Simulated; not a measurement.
C₂H₆BFO, SMILES `CCOBF`. The species carries charge 0 and has multiplicity 1.

Z-matrix (Å, degrees):
```
C
C 1 1.508
H 1 1.092 2 110.9
H 1 1.092 2 110.1 3 -119.8
H 1 1.091 2 110.6 3 120.3
O 2 1.421 1 110.3 3 -63.4
H 2 1.093 1 110.7 3 178.4
H 2 1.095 1 110.9 3 58.6
B 6 1.338 2 121.8 1 112.9
F 9 1.326 6 117.7 2 -178.9
H 9 1.199 6 123.1 2 1.1
```

(1) List the harmonic frequencies (cm⁻¹, unscaled) at PBE0-D4/def2-TZVP. (Estimate.)

(2) Is this a minimum?

(3) Give the ideal-gas thermochemistry at 298.15 K and 1 bar (rigid rotor, harmonic oscillator; point group C1, symmetry number 1).

(4) And at 400, 500, 600, 800 and 1000 K?

Answers

(1) The program gave: 62, 151, 216, 312, 409, 522, 811, 904, 919, 1060, 1100, 1128, 1173, 1253, 1325, 1386, 1412, 1474, 1477, 1490, 1519, 2613, 3045, 3056, 3093, 3135, 3142.

(2) Yes, all 27 modes are real.

(3) Zero-point energy 228.4 kJ/mol; H(298) − E = 246.8 kJ/mol; entropy 323.4 J/(mol·K), of which translation 162.8, rotation 107.1, vibration 53.4; G(298) − E = 150.4 kJ/mol. Modes under 100 cm⁻¹ are hindered rotations or soft bends, so the harmonic entropy is rough.

(4) 
```json
{"T (K)": "400", "H − E (kJ/mol)": "257.0", "S (J/mol/K)": "352.7", "G − E (kJ/mol)": "115.9"}
{"T (K)": "500", "H − E (kJ/mol)": "269.1", "S (J/mol/K)": "379.6", "G − E (kJ/mol)": "79.3"}
{"T (K)": "600", "H − E (kJ/mol)": "283.0", "S (J/mol/K)": "404.8", "G − E (kJ/mol)": "40.1"}
{"T (K)": "800", "H − E (kJ/mol)": "315.1", "S (J/mol/K)": "450.8", "G − E (kJ/mol)": "-45.6"}
{"T (K)": "1000", "H − E (kJ/mol)": "351.6", "S (J/mol/K)": "491.5", "G − E (kJ/mol)": "-139.9"}
```

Wall times of runs on this molecule (11 atoms): PBE0-D4/def2-TZVP relaxation, 20 s; PBE0-D4/def2-TZVP vibrational analysis, 2 min. They ran on 4 threads (processor not recorded). The program was a development build.
